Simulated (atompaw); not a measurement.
# Cutoff test, titanium, PAW (atompaw)

```json
{
  "Element": "titanium (Ti)",
  "Generator": "atompaw 4.2.0.5",
  "Type": "PAW",
  "Functional": "PBE",
  "Relativity": "scalar-relativistic",
  "Frozen core": "[Ne]",
  "Valence charge": "12",
  "Reference configuration": "3s2 3p6 3d2 4s1.5 4p0.5",
  "Partial waves": "3s (bound): rc 1.25 bohr; 4s (bound): rc 2.45 bohr; 3p (bound): rc 1.40 bohr; 4p (bound): rc 2.45 bohr; 3d (bound): rc 2.45 bohr; 3d channel at 1.2 Ry: rc 2.45 bohr",
  "Local potential": "vpsmatchnc scheme with l = 3 at 0.5 Ry, radius 1.60 bohr",
  "Core correction": "smooth core density matched at 2.05 bohr",
  "Augmentation charge": "besselshape compensation charge, radius 2.25 bohr; PAW radius 2.45 bohr; waves and projectors: custom rrkj vanderbiltortho"
}
```

The pseudo-atom Hamiltonian at the reference potential is diagonalised in spherical Bessel functions j_l(qr) that vanish at 20 bohr, with q² up to the cutoff. All-electron valence levels (Ry): 3s -4.6540, 4s -0.3576, 3p -2.9067, 4p -0.1314, 3d -0.3595.

**Question.** How do the lowest levels (Ry) of each channel move with the cutoff, and are there ghosts?

**Answer.**

```tsv
cutoff (Ry)	s #1	s #2	p #1	p #2	d #1	d #2	f #1	Σ f·Δε (mRy)
8	-3.7757	-0.3574	-0.1312	0.0272	-0.0048	0.0608	0.0900	19119.8
12	-4.4668	-0.3575	-0.7035	-0.1313	-0.3388	0.0335	0.0900	13635.5
21	-4.6408	-0.3576	-2.7166	-0.1314	-0.3592	0.0334	0.0900	1167.9
30	-4.6521	-0.3576	-2.8912	-0.1314	-0.3595	0.0333	0.0900	97.0
40	-4.6538	-0.3576	-2.9057	-0.1314	-0.3595	0.0333	0.0900	6.7
50	-4.6539	-0.3576	-2.9062	-0.1314	-0.3595	0.0333	0.0900	3.3
70	-4.6539	-0.3576	-2.9066	-0.1314	-0.3595	0.0333	0.0900	0.9
90	-4.6540	-0.3576	-2.9067	-0.1314	-0.3595	0.0333	0.0900	0.4
400	-4.6540	-0.3576	-2.9067	-0.1314	-0.3595	0.0333	0.0900	0.0
```

Result: no extra level below or beside the all-electron valence levels (s, p, d, f tested); 10 mRy is reached at 40 Ry and 1 mRy at 70 Ry.

Run time: the atompaw run behind this took 4.3 s of wall time on one thread (processor not recorded).
